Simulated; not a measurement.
Reactions of C₂H₅ISi (`C=C[SiH2]I`).

Calculated with an electronic-structure code (gas phase, PBE0-D4/def2-TZVP geometries, no zero-point term in ΔE). CBS: MP2 limit from def2 TZ/QZ plus the TZ coupled-cluster correction, frozen cores. This one scheme is used for every species. Double bonds are as drawn, so ΔE can hold a change between cis and trans. DFT in def2-TZVPP. def2 core potentials past Kr. For As, Ge, I, Se outer-core shells are correlated without core-valence functions, which leaves a few kJ/mol of doubt a bond. Scalar relativity is left out up to krypton. Each species was taken in one conformer, which may not be the lowest.

```
                                                                 reaction  CCSD(T)/CBS(def2) (kcal/mol)
                            `C=C[SiH2]I` + `BNC` → `BN(C)C=C` + `[SiH3]I`                             ?
                      `C=C[SiH2]I` + `CC(C)C` → `C=CC(C)(C)C` + `[SiH3]I`                             ?
                    `C=C[SiH2]I` + `C=C(N)CF` → `N[SiH2]I` + `C=CC(=C)CF`                         -19.9
              `C=C[SiH2]I` + `CB(O)C=[Se]` → `CB(O)[SiH2]I` + `C=CC=[Se]`                          12.3
                                 `C=C[SiH2]I` + H₂ → `[SiH3]I` + ethylene                          -2.8
`C=C[SiH2]I` + `F[SiH](F)[S][GeH3]` → `C=C[SiH2]S[SiH](F)F` + `[GeH3][I]`                          -2.1
`C=C[SiH2]I` + `O[SiH2]/C=C/[SiH3]` → `C=C[SiH2][SiH2]O` + `[SiH3]/C=C/I`                          33.4
            `C=C[SiH2]I` + `CO[SiH](F)SC` → `CS[SiH2]I` + `C=C[SiH](F)OC`                           0.0
                           `C=C[SiH2]I` + arsine → `C=C[SiH2][AsH2]` + HI                          14.3
              `C=C[SiH2]I` + `O[SiH](F)CS` → `O[SiH](F)[SiH2]I` + `C=CCS`                             ?
```

Q: Fill in the missing values. (Estimate.)

A: The calculation gave: `C=C[SiH2]I` + `BNC` → `BN(C)C=C` + `[SiH3]I`: +8.3 kcal/mol; `C=C[SiH2]I` + `CC(C)C` → `C=CC(C)(C)C` + `[SiH3]I`: +7.1 kcal/mol; `C=C[SiH2]I` + `O[SiH](F)CS` → `O[SiH](F)[SiH2]I` + `C=CCS`: +10.9 kcal/mol.

Largest T1 diagnostic: 0.018, for `C=CC=[Se]`.

Wall-clock times of runs on species here (2 to 18 atoms): PBE0-D4/def2-TZVPP single point (29 runs), 0.05 to 8.5 s each on 2 to 4 threads, plus one NVIDIA H100 GPU for 4 of the runs; PBE0-D4/def2-TZVP vibrational analysis (16 runs), 0.15 s to 6.1 min each on 2 to 4 threads. They ran on various AMD EPYC, Arm Neoverse and Intel Xeon processors (where recorded). Some hosts and some GPUs were shared, so the times are rough. The program was a development build.
